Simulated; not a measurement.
**Relative stability**

Two relaxed structures of C2H2AlO, doublet (PBE0-D4/def2-TZVP; forces vanish, vibrations not checked).

A:

```tsv
atom	x (Å)	y (Å)	z (Å)
O1	1.8833	0.1291	0.6159
C2	0.6412	-0.0234	0.2856
C3	-0.5395	-0.1016	-0.0163
Al4	-2.4150	-0.1878	-0.4912
H5	2.3524	-0.7163	0.5741
H6	3.0195	-2.7362	0.3751
```

B:

O1  (1.901, -1.014, 0.486)
C2  (0.725, -0.552, 0.208)
C3  (-0.402, -0.171, -0.049)
Al4  (-2.201, 0.253, -0.435)
H5  (2.552, -0.300, 0.505)
H6  (-2.575, 1.783, -0.715)
(Å)

Basis: def2-TZVPP; cores frozen in the correlated methods; orbitals are unrestricted. B3LYP uses VWN-RPA correlation.

**Question.** Which structure is lower at CCSD(T), and by how much? (Judge from chemistry; the value comes from the calculation.)

**Answer.** Computed: B, by 1.967 eV (electronic energy, against the other). By their contacts, A is a complex of C₂HAlO ([OH][C][C][Al]) + H and B is C₂H₂AlO ([OH][C][C][AlH]).

All methods give the same order:

```
   method  E(B) − E(A) (eV)
   PBE-D4            -1.998
r2SCAN-D4            -2.253
  PBE0-D4            -2.068
 B3LYP-D4            -2.040
  wB97M-V            -1.924
       HF            -1.902
      MP2            -2.018
     CCSD            -1.986
  CCSD(T)            -1.967
```

No T1 diagnostic of these runs exceeds 0.026. ⟨S²⟩ of the unrestricted Hartree–Fock references: 0.76 to 0.80 (a pure state has 0.75).

Labels in which every atom is bracketed show which atoms are joined, not bond orders.

For scale, one of the runs: CCSD(T)/def2-TZVPP, 163 basis functions, launched by `dft run in.yaml --threads 2 --pin off --events-out ev --progress --plain --max-ram 4352MiB`. Hardware: 2 CPU threads of an Arm Neoverse V2, shared host. Wall time 97 s; peak host memory 3 GiB.
